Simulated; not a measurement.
Values are calculated unless marked as measured or tabulated.
Ac+, 88 electrons, occupied as [Rn] 5f1 7s1 (not the ground configuration). Code: a radial shooting solver on a logarithmic mesh with Libxc functionals. Model: scalar-relativistic Kohn-Sham, PBE, spin-unpolarised, spherical densities, point nucleus.

Normalised radial functions P(r) = r R(r), r in bohr:

r,5p,5d,6p
0.001473,0.0084,0.0001,0.0032
0.002381,0.0181,0.0002,0.0070
0.003817,0.0379,0.0007,0.0146
0.006169,0.0782,0.0025,0.0302
0.009969,0.1523,0.0088,0.0588
0.01611,0.2653,0.0287,0.1024
0.02604,0.3718,0.0852,0.1433
0.04208,0.3122,0.2136,0.1198
0.068,-0.0977,0.3974,-0.0389
0.109,-0.5249,0.4041,-0.2018
0.1762,-0.0311,-0.1138,-0.0046
0.2847,0.7654,-0.6444,0.2881
0.4601,-0.2651,0.0477,-0.1532
0.7436,-1.3422,1.1114,-0.3726
1.202,-0.6426,0.8750,0.4592
1.942,-0.0712,0.2175,0.8145
3.113,-0.0014,0.0154,0.3601
5.032,0.0000,0.0002,0.0479
8.131,0.0000,0.0000,0.0012
13.14,0.0000,0.0000,0.0000

5p: eigenvalue -177.65 eV, 3 radial nodes at r = 0.0623, 0.179, 0.427 bohr, <r> = 0.805 bohr, 90 % of the charge inside 1.15 bohr. 5d: eigenvalue -82.808 eV, 2 radial nodes at r = 0.163, 0.452 bohr, <r> = 0.963 bohr, 90 % of the charge inside 1.41 bohr. 6p: eigenvalue -24.237 eV, 4 radial nodes at r = 0.0622, 0.177, 0.411, 0.953 bohr, <r> = 2.00 bohr, 90 % of the charge inside 2.89 bohr.

Time and hardware: the calculation behind this needed 0.22 s of wall time on one thread (processor not recorded).
